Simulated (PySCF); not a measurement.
Intended: BF$_{2}$I, singlet, at a GFN2-xTB geometry (core potentials on I), PBE0/def2-SVP run with PySCF.

PySCF was given this input:
```python
from pyscf import gto, scf, dft

mol = gto.M(
    atom='''
B    -0.99318531    0.58081589   -0.59232588
F    -2.17850459    0.03723012   -0.63419204
F    -0.86903896    1.75669555   -1.14379190
I     0.61120412   -0.35942284    0.35780160
''',
    basis='def2-svp',
    ecp={'I': 'def2-svp'},
    verbose=3,
)

mf = dft.RKS(mol)
mf.xc = '0.25*HF + 0.75*PBE + PBE'
mf.kernel()
```

It wrote (shortened):

```
converged SCF energy = -569.670213550685
```

**Question.** Diagnose this run.

**Answer.** The text has no comma between exchange and correlation. The run ends without an error, but with the wrong result: -569.67021 Eh against -521.99709 Eh for the correct input (-47.67 Eh). Signs: functional in use 0.25*HF + 0.75*PBE + PBE in place of pbe0. Mend: '0.25*HF + 0.75*PBE, PBE'.
```diff
 mf = dft.RKS(mol)
-mf.xc = '0.25*HF + 0.75*PBE + PBE'
+mf.xc = 'pbe0'
 mf.kernel()
```
